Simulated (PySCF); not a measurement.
## ¹⁷O chemical shifts

Isolated molecule, fast rotation and ring inversion assumed for equivalent nuclei, one conformer, relativity neglected. Structure optimised with GFN2-xTB; PBE0/pcSseg-1 with gauge-including orbitals; PySCF 2.14.0 with density-fitted response routines.

Shieldings were converted by a linear fit to measured shifts: ¹⁷O: δ = 266.70 − 0.911σ (rms 10.7 ppm, 155 shifts, 12.2 ppm with the 3 outliers that the fit left out vs liquid water, solution or neat liquid). A few per cent of atoms miss by over 2 rms, more outside the fitted compound classes.

Question: Give the ¹⁷O shifts of `CO[Si@H](O)n1cccn1`, `O[Si]1(O[SiH3])SCOCS1`.

Answer: 
```
                                                  compound                 environment  δ (ppm)
[CH3:1][O:2][Si@H:3]([OH:4])[n:5]1[cH:6][cH:7][cH:8][n:9]1  O4: oxygen bonded to Si, H      3.6
[CH3:1][O:2][Si@H:3]([OH:4])[n:5]1[cH:6][cH:7][cH:8][n:9]1  O2: oxygen bonded to C, Si     -7.8
[OH:1][Si:2]1([O:3][SiH3:4])[S:5][CH2:6][O:7][CH2:8][S:9]1            O7: ether oxygen     27.2
[OH:1][Si:2]1([O:3][SiH3:4])[S:5][CH2:6][O:7][CH2:8][S:9]1  O1: oxygen bonded to Si, H     25.7
[OH:1][Si:2]1([O:3][SiH3:4])[S:5][CH2:6][O:7][CH2:8][S:9]1   O3: oxygen bonded to 2 Si     15.4
```

Question: Order these by ¹⁷O shift, lowest first.
A. C=CCC(=O)[SiH2]CCl
B. CCO[Si@@H](CC#N)[SiH2]N
C. C[SiH2]/C=C(/Cl)C(C)=O
D. CC(=O)N1[SiH2]CN[Si@H]1C
E. O=C1C=CC(=O)c2ccccc21

Answer: B (-3.1 ppm, oxygen bonded to C, Si), D (400.4 ppm, amide-type carbonyl oxygen), C (532.4 ppm, ketone oxygen), E (588.0 ppm, ketone oxygen), A (725.1 ppm, carbonyl oxygen).

Timing: 7 timed runs behind this (PBE0/pcSseg-1 NMR shielding; inputs of 17 to 21 atoms) needed 38 s to 1.7 min of wall time each (median 61 s), on one thread of various AMD EPYC, Arm Neoverse and Intel Xeon processors (where recorded). Some hosts were shared with other jobs, which can slow a run.
